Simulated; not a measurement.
Cost and result up the ladder for cis-Ni(SCN)2(PH3)2 (C₂H₆N₂NiP₂S₂) (15 atoms). The state is a singlet with charge 0. Geometry: PBE-D4/def2-SVP.

Cartesian coordinates in Å:
```
Ni 0.3859 -0.0745 -0.1069
S 1.8554 -1.7271 0.4045
C 1.0108 -2.5596 -0.7969
N 0.3935 -3.1469 -1.6199
S 1.8779 1.0062 -1.4328
C 2.0896 1.9582 -0.0550
N 2.2098 2.6398 0.9064
P -1.0210 1.3443 -0.8924
H -2.3774 1.3993 -0.4163
H -1.2919 1.2774 -2.2935
H -0.6738 2.7236 -0.7644
P -0.8394 -0.9839 1.4036
H -1.1040 -2.3793 1.2553
H -2.1752 -0.5190 1.6666
H -0.3401 -0.9585 2.7417
```

The program on 4 threads of Intel Xeon Platinum 8259CL on a shared host. Times are rough, and most runs start from the orbitals of an earlier one. ωB97X-V/def2-TZVP serves as the yardstick here, not as an exact answer. Differences are given only for rows in sets of like size (and for xTB, whose basis is part of the method), since another set adds its own error. Binding counts from free atoms at the same level (Ni triplet, S triplet, C triplet, N quartet, P quartet, H doublet; other spins of the atoms weren't run), without zero-point energy or a counterpoise term.

The 6-31G sets use Cartesian d functions. B3LYP takes the VWN-RPA correlation.

Run but left out: PBE-QIDH/def2-TZVP, MP2/def2-SVP (restricted singlet, unstable towards broken spin symmetry); HF/STO-3G, HF/6-31G, B2PLYP/def2-TZVP (restricted singlet, unstable in another Hartree–Fock run and untested here).

```json
{"level": "PBE-D4/def2-SVP", "functions": "189", "wall time": "5.5 s"}
{"level": "B3LYP-D4/6-31G", "functions": "129", "wall time": "6.5 s"}
{"level": "PBE-D4/def2-TZVP", "functions": "353", "wall time": "9.5 s"}
{"level": "PBE0-D4/def2-SVP", "functions": "189", "wall time": "9.5 s"}
{"level": "PBE-D4/def2-TZVPD", "functions": "428", "wall time": "17 s"}
{"level": "r2SCAN-D4/def2-TZVP (with forces)", "functions": "353", "wall time": "21 s"}
{"level": "B3LYP-D4/def2-TZVP", "functions": "353", "wall time": "23 s"}
{"level": "r2SCAN-D4/def2-TZVPD", "functions": "428", "wall time": "27 s"}
{"level": "PBE0-D4/def2-TZVP (with forces)", "functions": "353", "wall time": "36 s"}
{"level": "PBE0-D4/def2-TZVPD", "functions": "428", "wall time": "40 s"}
{"level": "ωB97X-V/def2-TZVP", "functions": "353", "wall time": "44 s"}
```

(1) Estimate what each level gives for the binding energy per atom (eV).

## Answers

(1) 
```tsv
level	binding energy per atom (eV)	difference from ωB97X-V/def2-TZVP (eV)
PBE-D4/def2-SVP	3.79	–
B3LYP-D4/6-31G	3.16	–
PBE-D4/def2-TZVP	3.76	0.19
PBE0-D4/def2-SVP	3.56	–
PBE-D4/def2-TZVPD	3.76	0.19
r2SCAN-D4/def2-TZVP (with forces)	3.60	0.03
B3LYP-D4/def2-TZVP	3.56	-0.01
r2SCAN-D4/def2-TZVPD	3.60	0.03
PBE0-D4/def2-TZVP (with forces)	3.55	-0.02
PBE0-D4/def2-TZVPD	3.55	-0.02
ωB97X-V/def2-TZVP	3.57	0.00
```
